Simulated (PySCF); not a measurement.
C2H5Se (SMILES CC[Se]), doublet, at a GFN2-xTB geometry; CASSCF(3,5)/6-31G* (PySCF).

This input is right and runs as meant.

Here is a job for PySCF.
```python
from pyscf import gto, scf, mcscf
import numpy

mol = gto.M(
    atom='''
C    -2.059763   -0.440866    0.161095
C    -0.652739   -0.999573    0.223909
Se    0.719171    0.375010   -0.100690
H    -2.260999   -0.013121   -0.818813
H    -2.779253   -1.236619    0.346378
H    -2.200135    0.334649    0.911129
H    -0.498775   -1.770981   -0.531535
H    -0.437635   -1.421626    1.206290
''',
    basis='6-31g*',
    charge=0,
    spin=1,
    verbose=4,
)

mf = scf.ROHF(mol)
mf.kernel()
mc = mcscf.CASSCF(mf, 5, 3)
mc.fix_spin_(ss=0.75)
mc.kernel()
occ = numpy.linalg.eigvalsh(mc.fcisolver.make_rdm1(mc.ci, mc.ncas, mc.nelecas))[::-1]
ss = mc.fcisolver.spin_square(mc.ci, mc.ncas, mc.nelecas)[0]
print('natural occupations', occ.round(4), ' <S^2>', round(ss, 4))
```

It converges to -2478.18622 Eh.

Edit:
```diff
 mf.kernel()
-mc = mcscf.CASSCF(mf, 5, 3)
+mc = mcscf.CASSCF(mf, 71, 3)
 mc.fix_spin_(ss=0.75)
```

Task: What does the program do after this edit?

Result: The active space reaches past the basis. The run stops with an error: `AssertionError`.

Edit:
```diff
 mc.fix_spin_(ss=0.75)
+mc.max_cycle_macro = 1
 mc.kernel()
```

Task: Predict the outcome of the edited job.

Result: max_cycle_macro is too small. The run doesn't converge: `1-step CASSCF not converged,   1 macro ( 21 JK   4 micro) steps`.
